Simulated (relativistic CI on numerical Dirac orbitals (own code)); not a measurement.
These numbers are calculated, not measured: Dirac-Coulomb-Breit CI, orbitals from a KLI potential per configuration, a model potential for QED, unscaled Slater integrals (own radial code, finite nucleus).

The strongest absorption lines from the ground level of an ion, among the configurations computed and to levels below about 2160 eV (vacuum wavelength in Å, gf): 7.2119 (0.67), 9.7474 (4.2), 9.8066 (1), 10.076 (1.1), 22.630 (4), 23.910 (1.1), 24.306 (2), 25.244 (0.5).

**Question.** Which ion is it?
A. Fm LXIV
B. Cn LXXVI
C. Sg LXX
D. Og LXXXII

**Answer.** B. Cn LXXVI has 37 electrons and the ground level 4s²4p⁶4d ²D3/2; the strongest line goes to 4s²4p⁵4d² ²D°3/2. The pattern of lines fixes the number of electrons, and along that sequence the line energies rise steadily with the charge (about as its square where n changes within one kind of shell, about linearly where n is kept but much faster in heavy ions where fine structure, which grows about as Z⁴, sets the gap, and irregularly where shells cross), which fixes Z. Configurations outside the model, such as inner-shell arrays, can give stronger lines. At this charge energies of transitions that change n are usually good to better than 1 %, and those within a shell (Δn = 0) to a few per cent.

LS names give the leading component of a level, which can be under half, so a name can repeat, a term be missing and a line seem to break the LS rules.

The run behind this took 2.4 s of wall time on one thread of Arm Neoverse N1. The host was shared with other jobs, which can slow a run.
